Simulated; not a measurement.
Basis-set extrapolation for CH4AlNO, SMILES `N=C[O][AlH2]` (PBE0-D4/def2-TZVP geometry, frozen core, the Gaussian-basis code of the program). Multiplicity 1, RHF reference.

```csv
,def2-TZVPP,def2-QZVPP
HF,-411.533507,-411.549041
MP2 correlation,-0.673058,-0.722555
CCSD(T) correlation,-0.726061,not run
```

Energies in hartree. Use E(X) = E(∞) + A·exp(−7.88·√X) for Hartree–Fock and E(X) = E(∞) + B·X^(−2.97) for correlation, with X = 3 and 4, and add CCSD(T) minus MP2 of the smaller set to the MP2 limit.

What is the CCSD(T) energy at the basis-set limit?

HF limit: -411.549041 + (-0.015534) × 0.13774 = -411.55118. MP2 limit: -0.722555 + (-0.049497) × 0.74074 = -0.75922. Higher-order term: -0.726061 − (-0.673058) = -0.05300. Total: -412.36340 hartree, 272.6 kJ/mol below CCSD(T)/def2-TZVPP.

Wall-clock times of runs on this molecule (8 atoms): PBE0-D4/def2-TZVPP single point, 2.8 s; PBE0-D4/def2-TZVP relaxation, 1.9 min. They ran on 2 threads of Arm Neoverse V1. The hosts were shared, so the times are rough. The program was a development build.
